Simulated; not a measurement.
Ionisation ladder of francium, from Fr XLV to Fr LXVI. Each ion is in the ground configuration listed by NIST, and IE = E(next ion) - E(this ion). All-electron calculation, Dirac Kohn-Sham, PBE, spin-unpolarised, spherical densities, point nucleus; open shells are shared between the two j in proportion to 2j + 1. Program: a radial shooting solver on a logarithmic mesh with Libxc functionals.

species        configuration  IE, Delta-SCF (eV)  -e(HOMO) (eV)   HOMO  <r> HOMO (bohr)  IE, NIST (eV)       kind  error (eV)
Fr XLV              [Kr] 4d7              2336.8         2285.9  4d5/2            0.343           2317     theory       +19.8
Fr XLVI             [Kr] 4d6              2404.4         2353.0  4d5/2            0.341           2384     theory       +20.4
Fr XLVII            [Kr] 4d5              2472.6         2420.6  4d5/2            0.338           2450     theory       +22.6
Fr XLVIII           [Kr] 4d4              2541.4         2488.9  4d5/2            0.336           2564     theory       -22.6
Fr XLIX             [Kr] 4d3              2610.7         2557.6  4d5/2            0.334           2631     theory       -20.3
Fr L                [Kr] 4d2              2680.5         2626.9  4d5/2            0.332           2706     theory       -25.5
Fr LI               [Kr] 4d1              2750.8         2696.7  4d5/2            0.330           2774     theory       -23.2
Fr LII                  [Kr]              3130.7         3020.0  4p3/2            0.335           3049     theory       +81.7
Fr LIII    [Ar] 3d10 4s2 4p5              3201.2         3089.5  4p3/2            0.334           3115     theory       +86.2
Fr LIV     [Ar] 3d10 4s2 4p4              3272.0         3159.3  4p3/2            0.332           3190     theory       +82.0
Fr LV      [Ar] 3d10 4s2 4p3              3342.9         3229.3  4p3/2            0.331           3257     theory       +85.9
Fr LVI     [Ar] 3d10 4s2 4p2              3414.0         3299.4  4p3/2            0.329           3556     theory      -142.0
Fr LVII    [Ar] 3d10 4s2 4p1              3485.1         3369.6  4p3/2            0.328           3635     theory      -149.9
Fr LVIII       [Ar] 3d10 4s2              3849.4         3812.6  4s1/2            0.309           3828     theory       +21.4
Fr LIX         [Ar] 3d10 4s1              3923.6         3886.4  4s1/2            0.308           3907  semi-emp.       +16.6
Fr LX              [Ar] 3d10              6427.9         6288.5  3d5/2            0.145           6365     theory       +62.9
Fr LXI              [Ar] 3d9              6588.9         6447.8  3d5/2            0.144           6516     theory       +72.9
Fr LXII             [Ar] 3d8              6751.5         6608.7  3d5/2            0.143           6678     theory       +73.5
Fr LXIII            [Ar] 3d7              6915.4         6770.9  3d5/2            0.142           6849     theory       +66.4
Fr LXIV             [Ar] 3d6              7080.8         6934.6  3d5/2            0.141           7013     theory       +67.8
Fr LXV              [Ar] 3d5              7247.6         7099.7  3d5/2            0.141           7172     theory       +75.6
Fr LXVI             [Ar] 3d4              7415.8         7266.2  3d5/2            0.140           7500     theory       -84.2

Reference values: NIST Atomic Spectra Database (exp. = measured, semi-emp. = semi-empirical, theory = theoretical value adopted there). The ionisation energy per charge of the ion left behind rises most, in proportion, at Fr LX ([Ar] 3d10), from 66.502 to 107.13 eV. Spin polarisation and multiplet splitting are left out, so open shells lie too high by an amount that depends on their filling. Sharing an open shell by 2j + 1 raises it above the true ground level by a part of the spin-orbit splitting, which enters the differences from NIST.

Beside tabulated values, note that spin-unpolarised runs miss the spin-polarisation part of the exchange energy of open shells.

Run times: 23 timed runs behind this needed 0.07 to 0.11 s of wall time each (median 0.09 s), on one thread (processor not recorded).
